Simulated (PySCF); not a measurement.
**Induced dipoles and field energies**

Compound: C4H5F3.
Atom-mapped SMILES: `[F:1][C:2]([F:3])([F:4])[CH:5]1[CH2:6][CH2:7]1` (hydrogens: H8 on C5; H9, H10 on C6; H11, H12 on C7)

Structure used (GFN2-xTB), in Å, numbered top down from 1:
```
atom  x, y, z in Å
F1     1.2934    0.3023    1.4605
C2     1.4109    0.0868    0.1429
F3     2.1108    1.1251   -0.3509
F4     2.2041   -0.9916    0.0038
C5     0.0932   -0.0878   -0.5495
C6    -1.0257   -0.7726    0.1814
C7    -1.0901    0.6992   -0.0650
H8     0.2208   -0.2591   -1.6102
H9    -0.8320   -1.1141    1.1866
H10   -1.6660   -1.4266   -0.3892
H11   -0.9425    1.3645    0.7719
H12   -1.7757    1.0735   -0.8084
```

Level: CAM-B3LYP/def2-SVPD (PySCF); nuclei fixed, core orbitals frozen in the response. Permanent dipole (-2.638, -0.264, -0.881) D (1 au = 2.5417 D). Static polarisability (au):

```
x   52.25  0.08 -0.77
y    0.08 47.58 -0.61
z   -0.77 -0.61 44.23
```

Only the terms in μ and α are kept: μ(F) = μ + αF and ΔE = −μ·F − ½ F·αF.

Problem. A field of 0.005 au (0.257 V/Å) is applied along each axis in both senses. Find the induced dipole, the size of the total dipole and the two energy terms.

Solution. 
| field along | induced x (D) | induced y (D) | induced z (D) | total size (D) | −μ·F (kJ/mol) | −½F·αF (kJ/mol) |
| --- | --- | --- | --- | --- | --- | --- |
| +x | 0.664 | 0.001 | -0.010 | 2.182 | +13.625 | -1.715 |
| −x | -0.664 | -0.001 | 0.010 | 3.425 | -13.625 | -1.715 |
| +y | 0.001 | 0.605 | -0.008 | 2.804 | +1.363 | -1.562 |
| −y | -0.001 | -0.605 | 0.008 | 2.912 | -1.363 | -1.562 |
| +z | -0.010 | -0.008 | 0.562 | 2.681 | +4.550 | -1.452 |
| −z | 0.010 | 0.008 | -0.562 | 3.009 | -4.550 | -1.452 |

Problem. For the field (0.0015, 0.0035, -0.0010) au, what is the induced dipole, and what angle does it make with the field?

Solution. αF = (0.202, 0.425, -0.121) D, at 2.2° to the field. The polarisability along this direction, F·αF/F², is 48.52 au, against a mean of 48.02 au.

Problem. Which field along μ doubles the dipole in that direction (linear response)?

Solution. The polarisability along the dipole is 50.93 au, so F = 1.0991 au / 50.93 au = 0.0216 au = 1.11 V/Å; higher-order terms are ignored.

Problem. What field makes μF equal to kT at 400 K?

Solution. kT = 1.2667 × 10⁻³ Eh, so F = 0.00115 au = 5.93 MV/cm.

Problem. Induction energy −ᾱe²/2R⁴ of a unit charge at 18 Å, the molecule taken as a point?

Solution. R = 34.02 bohr, so the energy is −48.0/(2 × 34.02⁴) Eh = -0.0471 kJ/mol. The charge–dipole term at its most favourable orientation, −μe/R², is -2.49 kJ/mol.

Isolated species at its GFN2-xTB geometry, gas phase.

The TDDFT CAM-B3LYP/def2-SVPD run behind this (12 atoms in its input) took 33 s (wall time) on one thread (processor not recorded).
